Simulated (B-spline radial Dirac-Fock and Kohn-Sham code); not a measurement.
Scattering functions of No⁴⁰⁺

System: the No⁴⁰⁺ ion, [Kr] 4d10 4f14 5s2.

These are calculated numbers from a B-spline atomic structure program; the model is Dirac-Fock densities. f₀ is the Fourier transform of the spherical electron density, S the Waller-Hartree incoherent function, and s = sin θ/λ.

| s (Å⁻¹) | f₀ | S |
| --- | --- | --- |
| 0 | 62.000 | 0.000 |
| 0.05 | 61.927 | 0.062 |
| 0.07 | 61.858 | 0.121 |
| 0.08 | 61.814 | 0.157 |
| 0.1 | 61.710 | 0.245 |
| 0.13 | 61.512 | 0.411 |
| 0.17 | 61.169 | 0.696 |
| 0.21 | 60.739 | 1.048 |
| 0.27 | 59.937 | 1.691 |
| 0.34 | 58.780 | 2.589 |
| 0.43 | 56.977 | 3.924 |
| 0.54 | 54.373 | 5.734 |
| 0.69 | 50.314 | 8.341 |
| 0.87 | 45.050 | 11.487 |
| 1.1 | 38.374 | 15.379 |
| 1.39 | 30.943 | 19.949 |
| 1.75 | 23.966 | 24.903 |
| 2.22 | 18.310 | 30.356 |
| 2.81 | 14.614 | 36.223 |
| 3.55 | 11.888 | 41.999 |
| 4.49 | 9.054 | 46.852 |
| 5.68 | 6.517 | 50.789 |
| 7.18 | 5.019 | 54.048 |

f₀ starts at the number of electrons, 62, and has fallen to half at s ≈ 1.39 Å⁻¹. The sum of ⟨r²⟩ over the electrons is 3.945 bohr².
